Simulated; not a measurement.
Polarisabilities and homonuclear dispersion coefficients (atomic units). Level of theory: scalar-relativistic Kohn-Sham, PBE, spin-polarised, spherical densities, finite nucleus; open shells are filled with parallel spins first (spin-orbit coupling, left out, can overturn this in heavy ions); Fermi nuclear charge, rms radius of each element as measured or else 0.836 A^(1/3) + 0.57 fm (a radial shooting solver on a logarithmic mesh with Libxc functionals). Response by self-consistent Sternheimer equations with the Hartree and adiabatic LDA kernel, the relativistic mass of each level held fixed and spin-orbit coupling left out. For heavy and open-shell atoms this level of theory can miss by tens of per cent. "Uncoupled" leaves out the induced potential. Quadrupole and octupole values are given only where no p, d or f shell is open.

| species | configuration | alpha1 (bohr^3) | alpha1, uncoupled | alpha2 (bohr^5) | alpha3 (bohr^7) | C6 | C8 | recommended alpha1 |
|---|---|---|---|---|---|---|---|---|
| Cs+ | [Xe] | 16.27 | 27.37 | 91.95 | 1044 | 141.2 | 4252 | - |
| He | [He] | 1.593 | 1.731 | 3.416 | 17.69 | 1.743 | 19.87 | 1.38375 +/- 2e-05 |
| Rh+ | [Kr] 4d8 | 14.38 | 22.18 | - | - | 89.91 | - | - |
| I2+ | [Kr] 4d10 5s2 5p3 | 13.65 | 22.76 | - | - | 95.23 | - | - |
| Xe3+ | [Kr] 4d10 5s2 5p3 | 9.372 | 15.82 | - | - | 55.71 | - | - |
| Ni3+ | [Ar] 3d7 | 1.808 | 2.220 | - | - | 4.285 | - | - |

Recommended values: Schwerdtfeger and Nagle, table of static dipole polarisabilities (2023 update), measured or computed.

Time and hardware: 6 timed runs behind this took 0.19 to 2.3 s of wall time each (median 2.1 s), on one thread (processor not recorded).
